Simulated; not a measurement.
Excited configurations of Bk+: one electron is placed in a higher orbital outside [Rn] 5f9. The ground configuration is [Rn] 5f9 7s1. All-electron calculation, Dirac Kohn-Sham, BLYP, spin-unpolarised, spherical densities, finite nucleus; open shells fill j = l - 1/2 first; Fermi nuclear charge, rms radius 5.82 fm (estimated from 0.836 A^(1/3) + 0.57 fm). Program: a radial shooting solver on a logarithmic mesh with Libxc functionals. Excitation = E - E(ground); binding = E(ion) - E, where the ion is the core of charge +2; n* = 2/sqrt(2 binding) in atomic units, and the quantum defect is n - n*.

outer orbital  excitation (eV)  binding (eV)     n*  quantum defect  <r> (bohr)
6d3/2                    2.506         9.770  2.360           3.640       3.079
6f5/2                    8.862         3.413  3.993           2.007       8.744
7p1/2                    3.414         8.862  2.478           4.522       4.435
7d3/2                    7.734         4.542  3.461           3.539       7.785

The Delta-SCF ionisation energy is 12.276 eV (NIST Atomic Spectra Database: 11.9 eV, semi-empirical). Self-interaction in the functional shifts the binding energies and quantum defects, so they are the method's values and not measured ones. Spin polarisation and multiplet splitting are left out, so open shells lie too high by an amount that depends on their filling.

Beside tabulated values, note that spin-unpolarised runs miss the spin-polarisation part of the exchange energy of open shells.

Run times: 6 timed runs behind this needed 0.26 to 0.4 s of wall time each (median 0.29 s), on one thread (processor not recorded).
